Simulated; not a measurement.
Task: Species: Bk3+. Configuration: [Rn] 5f8 (the NIST ground configuration). Method: scalar-relativistic Kohn-Sham, SCAN, spin-polarised, spherical densities, finite nucleus; open shells are filled with parallel spins first (spin-orbit coupling, left out, can overturn this in heavy ions); meta-GGA in the generalised Kohn-Sham scheme; Fermi nuclear charge, rms radius 5.82 fm (estimated from 0.836 A^(1/3) + 0.57 fm); computed with a radial shooting solver on a logarithmic mesh with Libxc functionals. Some entries of the table are withheld. Estimate them.

orbital  occ.  eigenvalue (hartree)  r(max) (bohr)  <r^2> (bohr^2)
1s down     1             -4859.184       0.007358       0.0002247
1s up       1             -4859.184       0.007358       0.0002247
2s up       1             -929.7578        0.04441        0.003330
2s down     1             -929.7557        0.04441        0.003330
2p up       3             -757.5814        0.03856        0.003068
2p down     3             -757.5795        0.03856        0.003068
3s up       1             -240.1299         0.1261         0.02133
3s down     1             -240.1050         0.1261         0.02133
3p up       3             -192.7609         0.1302         0.02339
3p down     3             -192.7321         0.1302         0.02339
3d up       5             -154.7887         0.1069         0.01960
3d down     5             -154.7627         0.1069         0.01960
4s up       1             -64.15136         0.2802         0.09728
4s down     1             -64.13063         0.2803         0.09730
4p up       3             -48.66097         0.3017          0.1151
4p down     3             -48.64261         0.3018          0.1151
4d up       5             -34.14167         0.3044          0.1250
4d down     5             -34.11907         0.3045          0.1249
4f up       7             -19.23546         0.2622          0.1204
4f down     7             -19.19936         0.2623          0.1203
5s up       1             -15.43205         0.5748          0.4054
5s down     1             -15.33544         0.5743          0.4041
5p up       3             -10.54761         0.6420          0.5171
5p down     3             -10.42500         0.6401          0.5164
5d up       5                   (1)         0.7170          0.7012
5d down     5                   (2)         0.7143          0.7041
6s up       1              -3.05151          1.209             (3)
6s down     1              -2.99796          1.210             (4)
6p up       3              -1.89614          1.449             (5)
6p down     3              -1.84145          1.461             (6)
5f up       7              -1.22176         0.8914           1.588
5f down     1              -1.07033         0.8956           1.678

Result: 
(1) 5d up eigenvalue (hartree): -5.65660
(2) 5d down eigenvalue (hartree): -5.51347
(3) 6s up <r^2> (bohr^2): 1.939
(4) 6s down <r^2> (bohr^2): 1.978
(5) 6p up <r^2> (bohr^2): 2.948
(6) 6p down <r^2> (bohr^2): 2.990

Timing: the calculation behind this took 0.4 s of wall time on one thread (processor not recorded).
